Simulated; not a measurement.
Reaction (cleavage of the Si–Ge bond): `ClC[SiH2][GeH3]` + H₂Se → `ClC[SiH2][SeH]` + GeH₄

Computed with an electronic-structure code on PBE0-D4/def2-TZVP structures; ΔE is electronic, products minus reactants. CCSD(T)/CBS is the MP2 limit (def2-TZVPP, def2-QZVPP) plus CCSD(T) − MP2 in def2-TZVPP, frozen cores. DFT in def2-TZVPP. B3LYP here is the variant with VWN-RPA as its local correlation; programs differ in this. For Ge, Se outer-core shells are correlated without core-valence functions, which leaves a few kJ/mol of doubt a bond. Scalar relativity is left out up to krypton. Each species was taken in one conformer, which may not be the lowest.

```csv
level,ΔE (kcal/mol),difference from CCSD(T)/CBS
PBE-D4,-10.4,1.5
PBE0-D4,-11.0,0.9
B3LYP-D4,-11.2,0.7
ωB97X-V,-11.5,0.4
ωB97M-V,-11.9,0.0
B2PLYP,-12.2,-0.3
r2SCAN,-11.9,0.0
HF/def2-QZVPP,-14.2,-2.3
SCS-MP2/def2-QZVPP,-13.3,-1.4
MP2/CBS(def2),-13.6,-1.7
CCSD(T)/CBS,-11.9,0
```

Largest T1 diagnostic among the species: 0.012.

In def2-TZVPP, CCSD(T) changes the Hartree–Fock value by +2.7 kcal/mol (the triples alone add +0.1 kcal/mol) and MP2 changes it by +1.0 kcal/mol.

CCSD(T)/CBS has its own doubt, a few kJ/mol and more with outer-core shells, so smaller differences from it don't rank the levels.

Wall times of runs on species here (3 to 11 atoms): PBE-D4/def2-TZVPP single point (4 runs), 0.8 to 2.9 s each; CCSD(T)/def2-TZVPP single point (4 runs), 1.4 s to 3.8 min each. They ran on 2 to 4 threads of AMD EPYC 7R13 or Arm Neoverse V1 (where recorded). Some hosts were shared, so the times are rough. The program was a development build.
